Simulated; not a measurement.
`O[SiH2]/C=C/[SiH3]` + NH₃ → `N[SiH2]/C=C/[SiH3]` + H₂O  (ligand exchange at the Si–O bond)

Program: an electronic-structure code. Geometries: PBE0-D4/def2-TZVP. ΔE: electronic, gas phase. CBS: MP2 limit from def2 TZ/QZ plus the TZ coupled-cluster correction, frozen cores. This one scheme is used for every species. Double bonds are as drawn, so ΔE can hold a change between cis and trans. DFT in def2-TZVPP. B3LYP here is the variant with VWN-RPA as its local correlation; programs differ in this. HSE06 is defined as in plane-wave codes. One conformer a species, not always the lowest.

| level | ΔE (kJ/mol) | difference from CCSD(T)/CBS |
| --- | --- | --- |
| LDA (SPW92) | 37.2 | -3.2 |
| PBE-D4 | 39.2 | -1.2 |
| revPBE-D4 | 37.8 | -2.6 |
| BLYP-D4 | 42.9 | 2.5 |
| r2SCAN-D4 | 44.2 | 3.8 |
| B97M-V | 46.9 | 6.5 |
| B3LYP-D4 | 42.8 | 2.4 |
| r2SCANh-D4 | 43.5 | 3.1 |
| r2SCAN0-D4 | 42.7 | 2.3 |
| HSE06-D4 | 38.9 | -1.5 |
| BHLYP-D4 | 44.0 | 3.6 |
| CAM-B3LYP-D4 | 43.6 | 3.2 |
| ωB97X-V | 42.8 | 2.4 |
| ωB97M-V | 42.1 | 1.7 |
| B2PLYP | 45.2 | 4.8 |
| PBE-QIDH | 41.0 | 0.6 |
| PBE | 41.2 | 0.8 |
| revPBE | 42.3 | 1.9 |
| BLYP | 46.9 | 6.5 |
| r2SCAN | 44.8 | 4.4 |
| PBE0 | 40.6 | 0.2 |
| B3LYP | 45.8 | 5.4 |
| r2SCANh | 44.2 | 3.8 |
| r2SCAN0 | 43.4 | 3.0 |
| BHLYP | 46.4 | 6.0 |
| CAM-B3LYP | 45.4 | 5.0 |
| LC-ωPBE | 40.1 | -0.3 |
| RPA@PBE/def2-TZVPP | 44.2 | 3.8 |
| HF/def2-SVP | 43.4 | 3.0 |
| MP2/def2-SVP | 41.4 | 1.0 |
| CCSD/def2-SVP | 41.8 | 1.4 |
| CCSD(T)/def2-SVP | 41.7 | 1.3 |
| HF/def2-TZVPP | 49.2 | 8.8 |
| MP2/def2-TZVPP | 41.9 | 1.5 |
| CCSD(T)/def2-TZVPP | 42.9 | 2.5 |
| HF/def2-QZVPP | 49.2 | 8.8 |
| MP2/def2-QZVPP | 40.5 | 0.1 |
| HF/CBS(def2) | 49.2 | 8.8 |
| MP2/CBS(def2) | 39.5 | -0.9 |
| CCSD/CBS(def2) | 41.0 | 0.6 |
| CCSD(T)/CBS | 40.4 | 0 |

Largest T1 diagnostic among the species: 0.012.

In def2-TZVPP, CCSD(T) changes the Hartree–Fock value by −6.4 kJ/mol (the triples alone add −0.6 kJ/mol) and MP2 changes it by −7.4 kJ/mol. Leaving LDA and LC-ωPBE aside and taking each functional with its dispersion term where it has one, the values spread over 9.1 kJ/mol, from revPBE-D4 to B97M-V. LDA lies −3.9 kJ/mol from PBE without D4. The D4 term adds −3.1 kJ/mol with B3LYP and −1.7 kJ/mol with PBE0; it sums over pairs of atoms, weighted by their polarisabilities, and B3LYP, whose exchange is more repulsive, gets the larger term.

CCSD(T)/CBS has its own doubt, a few kJ/mol and more with outer-core shells, so smaller differences from it don't rank the levels.

Wall-clock times of runs on species here (3 to 14 atoms): revPBE-D4/def2-TZVPP single point (4 runs), 0.2 to 2.5 s each; PBE0-D4/def2-TZVPP single point (4 runs), 0.2 to 4.2 s each; r2SCAN0-D4/def2-TZVPP single point (4 runs), 0.4 to 7 s each; CCSD(T)/def2-SVP single point (4 runs), 0.15 to 7.5 s each; wB97M-V/def2-TZVPP single point (4 runs), 0.55 to 14 s each; CCSD(T)/def2-TZVPP single point (4 runs), 0.3 s to 14 min each. They ran on 2 to 4 threads of AMD EPYC 7R13 or Arm Neoverse V2 (where recorded). Some hosts were shared, so the times are rough. The program was a development build.
